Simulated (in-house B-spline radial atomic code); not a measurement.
Radial electron density of Am⁴⁺, [Rn] 5f4 9g1. Computed with an all-electron radial atomic-structure program (B-spline basis): Dirac-Hartree-Fock, average of configuration, Fermi nucleus of rms radius 5.9048 fm.

Columns: r (bohr), 4πr²n(r) (electrons per bohr), bar.

```
0.000276    4.587 #
0.000363    6.857 ##
0.000477    10.11 ##
0.000626    14.71 ####
0.000822    21.15 #####
 0.00108    30.02 #######
 0.00142     41.9 ##########
 0.00186       57 ##############
 0.00244    75.61 ##################
 0.00321    97.11 #######################
 0.00421    118.9 ############################
 0.00553    137.7 #################################
 0.00727    148.7 ####################################
 0.00954    148.6 ####################################
  0.0125    139.5 #################################
  0.0165    131.1 ###############################
  0.0216    137.6 #################################
  0.0284    162.3 #######################################
  0.0373    184.2 ############################################
  0.0489    176.7 ##########################################
  0.0643    152.7 ####################################
  0.0844    159.1 ######################################
   0.111    181.4 ###########################################
   0.146    152.5 ####################################
   0.191      114 ###########################
   0.251      129 ###############################
   0.329    118.4 ############################
   0.433    65.09 ################
   0.568    44.56 ###########
   0.746    37.31 #########
    0.98    22.62 #####
    1.29     13.7 ###
    1.69    7.525 ##
    2.22    2.349 #
    2.91   0.3492 
    3.83  0.02882 
    5.02 0.001941 
     6.6  0.02525 
    8.66 0.001552 
    11.4   0.0244 
    14.9  0.03124 
    19.6 6.339e-07 
    25.8  0.08709 
    33.8 0.009097 
    44.4 2.469e-05 
    58.3 1.183e-09 
    76.6 3.484e-14
```

On this grid the curve has 7 maxima, near 0.00727, 0.0373, 0.111, 0.251, 6.6, 14.9, 25.8 bohr.

The 9g9/2 radial function P(r) = rR(r), positive near the nucleus, with its small component Q(r) (sign convention: Q ≈ (P' + κP/r)/2c):

```
r (bohr)          P           Q
   0.146  0.0003123  -1.385e-05
   0.251   0.001497  -5.262e-05
   0.433   0.005257  -0.0001294
   0.746    0.01493  -0.0002321
    1.29    0.04141   -0.000359
    2.22     0.1127  -0.0006441
    3.83     0.1152  -0.0008927
     6.6    -0.1589   0.0004907
    11.4     0.1559  -0.0004705
    25.8     0.2951  -0.0002348
    44.4   0.004954  -7.871e-06
```

Run time: the calculation behind this took 4 s on one thread (processor not recorded).
